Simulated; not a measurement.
Species: Ds. Configuration: [Rn] 5f14 6d9 7s1 (a chosen configuration; the ground configuration is not known). Calculated with a radial shooting solver on a logarithmic mesh with Libxc functionals: Dirac Kohn-Sham, PBEsol, spin-unpolarised, spherical densities, finite nucleus; open shells fill j = l - 1/2 first; Fermi nuclear charge, rms radius 6.05 fm (estimated from 0.836 A^(1/3) + 0.57 fm).

Unscreened Slater integrals over Kohn-Sham orbitals (hartree). Large and small components are both included.

| integral | value |
|---|---|
| F0(6d5/2,6d5/2) | 0.44875 |
| F2(6d5/2,6d5/2) | 0.23037 |
| F4(6d5/2,6d5/2) | 0.15130 |
| F0(6d5/2,6d3/2) | 0.46980 |
| F2(6d5/2,6d3/2) | 0.24139 |
| G2(6d5/2,6d3/2) | 0.23992 |
| G4(6d5/2,6d3/2) | 0.15823 |
| F0(6d5/2,7s1/2) | 0.37841 |
| G2(6d5/2,7s1/2) | 0.14634 |
| F0(6d5/2,6p3/2) | 0.53203 |
| F2(6d5/2,6p3/2) | 0.25127 |
| G1(6d5/2,6p3/2) | 0.28199 |
| G3(6d5/2,6p3/2) | 0.17572 |
| F0(6d3/2,6d3/2) | 0.49404 |
| F2(6d3/2,6d3/2) | 0.25669 |
| F0(6d3/2,7s1/2) | 0.38953 |
| G2(6d3/2,7s1/2) | 0.13108 |
| F0(6d3/2,6p3/2) | 0.56824 |
| F2(6d3/2,6p3/2) | 0.28210 |
| G1(6d3/2,6p3/2) | 0.33518 |
| G3(6d3/2,6p3/2) | 0.20872 |
| F0(7s1/2,7s1/2) | 0.34080 |
| F0(7s1/2,6p3/2) | 0.41746 |
| G1(7s1/2,6p3/2) | 0.057053 |
| F0(6p3/2,6p3/2) | 0.69266 |
| F2(6p3/2,6p3/2) | 0.37857 |

Run time: the run behind this took 0.28 s on one thread (processor not recorded).
